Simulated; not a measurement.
Results of a calculation; reference values are marked as such.
Correlation energies from several functionals, in hartree. Species: Be2+ [He]; Th4+ [Rn]; Pb2+ [Hg]. Level of theory: non-relativistic Kohn-Sham, exchange-only B88, spin-polarised, spherical densities, point nucleus (a radial shooting solver on a logarithmic mesh with Libxc functionals). Every spin shell is full or empty, so the densities are truly spherical. Functionals are evaluated on that one density, not self-consistently.

functional	Be2+	Th4+	Pb2+
PW92	-0.15010	-9.2441	-8.4594
VWN5	-0.15089	-9.2806	-8.4937
PBE	-0.045550	-5.4530	-4.9780
LYP	-0.049236	-4.7581	-4.3959
OP (B88)	-0.065760	-4.6805	-4.3129
TPSS	-0.046593	-5.4506	-4.9764
SCAN	-0.041504	-5.4767	-5.0093
B95	-0.055724	-6.8354	-6.1934

Time and hardware: 3 timed runs behind this took 0.11 to 0.42 s of wall time each, on one thread (processor not recorded).
